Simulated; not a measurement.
Values are calculated unless marked as measured or tabulated.
Species: Th+. Configuration: [Rn] 5f0.5 6d1 7s1.5 (fractional occupations, a model configuration).

Code: a radial shooting solver on a logarithmic mesh with Libxc functionals. Model: scalar-relativistic Kohn-Sham, r2SCAN, spin-polarised, spherical densities, finite nucleus; open shells are filled with parallel spins first (spin-orbit coupling, left out, can overturn this in heavy ions); meta-GGA in the generalised Kohn-Sham scheme; Fermi nuclear charge, rms radius 5.7848 fm.

Energy parts (eV):
| part | energy |
|---|---|
| total | -719371.08 |
| kinetic | 837655.13 |
| electron-nucleus | -1812910.80 |
| Hartree | 268230.57 |
| exchange-correlation | -12345.99 |

Orbitals (lengths in bohr, moments of r in powers of bohr; r(max) is where P^2 peaks):
1s down: occ. 1; eigenvalue (eV) -110041.3; <r> 0.01410; r(max) 0.008451; <1/r> 117.9
1s up: occ. 1; eigenvalue (eV) -110041.3; <r> 0.01410; r(max) 0.008451; <1/r> 117.9
2s up: occ. 1; eigenvalue (eV) -20445.62; <r> 0.05922; r(max) 0.04994; <1/r> 27.80
2s down: occ. 1; eigenvalue (eV) -20445.59; <r> 0.05922; r(max) 0.04994; <1/r> 27.80
2p up: occ. 3; eigenvalue (eV) -17118.56; <r> 0.05487; r(max) 0.04242; <1/r> 23.49
2p down: occ. 3; eigenvalue (eV) -17118.54; <r> 0.05487; r(max) 0.04242; <1/r> 23.49
3s up: occ. 1; eigenvalue (eV) -5142.161; <r> 0.1526; r(max) 0.1411; <1/r> 10.28
3s down: occ. 1; eigenvalue (eV) -5142.106; <r> 0.1526; r(max) 0.1411; <1/r> 10.28
3p up: occ. 3; eigenvalue (eV) -4209.624; <r> 0.1564; r(max) 0.1433; <1/r> 9.053
3p down: occ. 3; eigenvalue (eV) -4209.566; <r> 0.1564; r(max) 0.1433; <1/r> 9.053
3d up: occ. 5; eigenvalue (eV) -3368.806; <r> 0.1423; r(max) 0.1172; <1/r> 8.411
3d down: occ. 5; eigenvalue (eV) -3368.752; <r> 0.1423; r(max) 0.1172; <1/r> 8.411
4s up: occ. 1; eigenvalue (eV) -1304.709; <r> 0.3317; r(max) 0.3149; <1/r> 4.468
4s down: occ. 1; eigenvalue (eV) -1304.663; <r> 0.3317; r(max) 0.3149; <1/r> 4.468
4p up: occ. 3; eigenvalue (eV) -998.6321; <r> 0.3561; r(max) 0.3353; <1/r> 3.957
4p down: occ. 3; eigenvalue (eV) -998.5962; <r> 0.3561; r(max) 0.3353; <1/r> 3.957
4d up: occ. 5; eigenvalue (eV) -678.8225; <r> 0.3705; r(max) 0.3389; <1/r> 3.571
4d down: occ. 5; eigenvalue (eV) -678.7791; <r> 0.3705; r(max) 0.3389; <1/r> 3.571
4f up: occ. 7; eigenvalue (eV) -336.9932; <r> 0.3704; r(max) 0.2970; <1/r> 3.219
4f down: occ. 7; eigenvalue (eV) -336.9252; <r> 0.3704; r(max) 0.2970; <1/r> 3.219
5s up: occ. 1; eigenvalue (eV) -291.9442; <r> 0.6996; r(max) 0.6610; <1/r> 1.984
5s down: occ. 1; eigenvalue (eV) -291.7226; <r> 0.6994; r(max) 0.6608; <1/r> 1.985
5p up: occ. 3; eigenvalue (eV) -198.9268; <r> 0.7861; r(max) 0.7328; <1/r> 1.719
5p down: occ. 3; eigenvalue (eV) -198.6369; <r> 0.7858; r(max) 0.7326; <1/r> 1.720
5d up: occ. 5; eigenvalue (eV) -97.4119; <r> 0.9311; r(max) 0.8340; <1/r> 1.417
5d down: occ. 5; eigenvalue (eV) -97.0318; <r> 0.9305; r(max) 0.8336; <1/r> 1.418
6s up: occ. 1; eigenvalue (eV) -52.4351; <r> 1.553; r(max) 1.423; <1/r> 0.8459
6s down: occ. 1; eigenvalue (eV) -51.9377; <r> 1.549; r(max) 1.422; <1/r> 0.8479
6p up: occ. 3; eigenvalue (eV) -29.9346; <r> 1.897; r(max) 1.690; <1/r> 0.6800
6p down: occ. 3; eigenvalue (eV) -29.1952; <r> 1.879; r(max) 1.683; <1/r> 0.6864
7s up: occ. 1; eigenvalue (eV) -10.0142; <r> 3.779; r(max) 3.427; <1/r> 0.3334
6d up: occ. 1; eigenvalue (eV) -8.9571; <r> 2.947; r(max) 2.411; <1/r> 0.4324
5f up: occ. 0.5; eigenvalue (eV) -8.9199; <r> 1.636; r(max) 1.160; <1/r> 0.8261
7s down: occ. 0.5; eigenvalue (eV) -8.7337; <r> 3.972; r(max) 3.556; <1/r> 0.3158
5f down: occ. 0; eigenvalue (eV) -8.1569; <r> 1.603; r(max) 1.154; <1/r> 0.8394
6d down: occ. 0; eigenvalue (eV) -7.6547; <r> 2.969; r(max) 2.355; <1/r> 0.4339

The highest occupied level is 7s down at -8.734 eV. Spin moment in Bohr magnetons: 2. The spin density at the nucleus is 85.40 e/bohr^3 (1s 0.49, 2s -0.42, 3s -0.96, 4s 2.03, 5s -5.31, 6s -5.80, 7s 95.36). The electron density at the nucleus is 5.726e+06 e/bohr^3 (large components only). Summed over all electrons, <r^2> = 86.36 bohr^2, which gives a Langevin (diamagnetic) susceptibility term of -68.4 x 10^-6 cm^3/mol. The density falls to 0.001 e/bohr^3 at r = 5.04 bohr.

The run behind this needed 0.36 s of wall time on one thread (processor not recorded).
